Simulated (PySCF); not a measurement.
H₂Cl₂Si, triplet, at a GFN2-xTB geometry (a higher spin typed on purpose: for a closed-shell molecule this is an excited state). Base run: M062X/3-21G (PySCF).

Input for PySCF:
```python
from pyscf import gto, scf, dft

mol = gto.Mole()
mol.atom = '''
    Si   -0.00498940   -0.22294650   -0.21586766
    Cl    2.17084122   -0.04892192    0.18430714
    Cl   -2.17086610    0.18561930    0.04242559
    H     0.01953520    0.85956253    0.82312830
    H     0.05073932   -0.06216708   -1.65543747
'''
mol.basis = '3-21g'
mol.spin = 2
mol.verbose = 4
mol.build()

mf = dft.UKS(mol)
mf.xc = 'm062x'
mf.kernel()
```

Variants of this job, named by their change:

```json
[
 {"change": "base", "ΔE vs base (kcal/mol)": "0.000", "<S^2>": "2.007", "SCF cycles": "13", "dipole (D)": "0.53"},
 {"change": "charge = 0; multiplicity = 7", "ΔE vs base (kcal/mol)": "390.9", "<S^2>": "12.008", "SCF cycles": "24", "dipole (D)": "1.59"},
 {"change": "charge = 0; multiplicity = 5", "ΔE vs base (kcal/mol)": "198.5", "<S^2>": "6.009", "SCF cycles": "17", "dipole (D)": "1.13"},
 {"change": "charge = -1; multiplicity = 2; reference = restricted open-shell", "ΔE vs base (kcal/mol)": "-103.6", "<S^2>": "0.750", "SCF cycles": "9", "dipole (D)": "-"},
 {"change": "charge = 0; multiplicity = 1", "ΔE vs base (kcal/mol)": "[?]", "<S^2>": "0.000", "SCF cycles": "11", "dipole (D)": "[?]"},
 {"change": "charge = -1; multiplicity = 2", "ΔE vs base (kcal/mol)": "-104.0", "<S^2>": "0.752", "SCF cycles": "10", "dipole (D)": "-"},
 {"change": "charge = 1; multiplicity = 2", "ΔE vs base (kcal/mol)": "[?]", "<S^2>": "[?]", "SCF cycles": "15", "dipole (D)": "-"},
 {"change": "charge = 1; multiplicity = 4", "ΔE vs base (kcal/mol)": "273.6", "<S^2>": "3.764", "SCF cycles": "15", "dipole (D)": "-"},
 {"change": "charge = 1; multiplicity = 2; reference = restricted open-shell", "ΔE vs base (kcal/mol)": "[?]", "<S^2>": "0.750", "SCF cycles": "12", "dipole (D)": "-"},
 {"change": "reference = restricted open-shell", "ΔE vs base (kcal/mol)": "[?]", "<S^2>": "2.000", "SCF cycles": "11", "dipole (D)": "[?]"},
 {"change": "charge = 2; multiplicity = 3", "ΔE vs base (kcal/mol)": "626.7", "<S^2>": "2.029", "SCF cycles": "20", "dipole (D)": "-"},
 {"change": "charge = 0; multiplicity = 7; reference = restricted open-shell", "ΔE vs base (kcal/mol)": "392.9", "<S^2>": "12.000", "SCF cycles": "22", "dipole (D)": "1.68"},
 {"change": "charge = 0; multiplicity = 5; reference = restricted open-shell", "ΔE vs base (kcal/mol)": "200.6", "<S^2>": "6.000", "SCF cycles": "18", "dipole (D)": "1.13"},
 {"change": "charge = 1; multiplicity = 4; reference = restricted open-shell", "ΔE vs base (kcal/mol)": "276.2", "<S^2>": "3.750", "SCF cycles": "17", "dipole (D)": "-"}
]
```

**Question.** Fill in the missing entries.

**Answer.** 
- charge = 0; multiplicity = 1, ΔE vs base (kcal/mol): -30.24
- charge = 0; multiplicity = 1, dipole (D): 2.06
- charge = 1; multiplicity = 2, ΔE vs base (kcal/mol): 212.7
- charge = 1; multiplicity = 2, <S^2>: 0.763
- charge = 1; multiplicity = 2; reference = restricted open-shell, ΔE vs base (kcal/mol): 214.3
- reference = restricted open-shell, ΔE vs base (kcal/mol): 1.37
- reference = restricted open-shell, dipole (D): 0.54

Open shells are given as the SCF converged; they aren't shown to be the lowest states, and a large step between rows can be another state.

All states are at the same geometry, so the differences are vertical. That geometry has Cl–Si–Cl opened wide and is far from the near-tetrahedral minimum of singlet dichlorosilane. Another spin state of an ion may lie lower. Anions depend strongly on diffuse functions, and one that lies above the neutral species isn't bound at this level. A row whose <S^2> is well above S(S+1) is a mixture of spin states.
